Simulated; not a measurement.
Born–Oppenheimer molecular dynamics of CH4BFO2SSi (11 atoms, charge 0, multiplicity 1). It starts at the highest image of a converged band. Of that band: The profile has 2 maxima (images 1, 4) with wells between them (image 2): this band takes more than one step, which may be the mechanism or a detour left from its start path. A structure lower than the first end lies on the path between it and the top, so the climb from that side starts below the end, which may itself be a saddle point or a shallow side well. Neighbouring images differ by up to 2.7 eV, so the band resolves the path poorly. A vibrational analysis at the climbing image gives one clearly imaginary mode, 1522i cm⁻¹: a first-order saddle point.

Level of theory: RKS B3LYP/cc-pVDZ.

```yaml
ensemble: NVE (velocity Verlet)
time_step: 0.5 fs
steps_asked: 105
starting_velocities_drawn_for: 100 K
seed: 9095
```

First frame:

```xyz
11
Properties=species:S:1:pos:R:3
O -0.744 -1.786 -0.550
Si 0.977 -1.115 -0.317
B 0.571 0.575 0.850
C 0.667 1.263 -0.592
F 0.548 2.545 -0.890
S -1.247 0.486 1.483
O 0.856 0.493 -1.559
H -1.270 -1.613 0.281
H 0.295 -2.571 -0.703
H 1.320 0.972 1.705
H -1.907 0.694 0.314
```

(1) What does the run give?

(2) What happens to the structure?

(3) How do temperature and energy run in time?

## Answers

(1) All steps were run.

```json
{"steps done": "105", "time covered": "52.5 fs", "mean temperature over the second half": "659 K", "spread of the potential energy over the second half": "13.2 meV per atom", "mean potential energy of the second half above the start": "-59.1 meV per atom"}
```

The conserved energy stayed within 0.32 meV per atom of its start (net change -0.28 meV per atom), so the integration is sound. The system heated up, since it started high on the potential surface and ran downhill. A run of 0.052 ps of so small a system gives no equilibrium averages. The orbitals stay closed-shell, which can raise the energy where a bond breaks towards radicals; this wasn't checked here.

(2) The step under study would form O1–H9 and break Si2–H9. These pairs go: O1–H9 1.31 → 0.94 Å, Si2–H9 1.65 → 2.84 Å. In the last frame they stand as after the step (other bonds may differ from the relaxed reactants and products). Also parted: O1–Si2 1.86 → 2.58 Å. It ends as CH2BFOSSi + H2O. Pairs count as bonded within 1.25 times the sum of covalent radii (0.12 Å more for H–H). Another seed would give other details.

(3) 
| time (fs) | T (K) | potential energy less start (eV) | conserved less start (meV/atom) |
| --- | --- | --- | --- |
| 0.0 | 100 | 0.000 | 0.00 |
| 4.0 | 71 | 0.033 | 0.02 |
| 8.0 | 86 | 0.016 | 0.04 |
| 12.0 | 348 | -0.290 | -0.06 |
| 16.0 | 736 | -0.743 | -0.29 |
| 20.0 | 664 | -0.656 | 0.06 |
| 24.0 | 816 | -0.831 | 0.19 |
| 28.0 | 778 | -0.788 | 0.07 |
| 32.0 | 826 | -0.847 | -0.16 |
| 36.0 | 700 | -0.699 | -0.06 |
| 40.0 | 648 | -0.640 | -0.24 |
| 44.0 | 678 | -0.676 | -0.32 |
| 48.0 | 524 | -0.494 | -0.04 |
| 52.0 | 534 | -0.506 | -0.10 |

Time of the run: 6.2 min on 2 threads of Intel(R) Xeon(R) Platinum 8488C (Sapphire Rapids), on a shared host, peak memory 0.35 GiB.
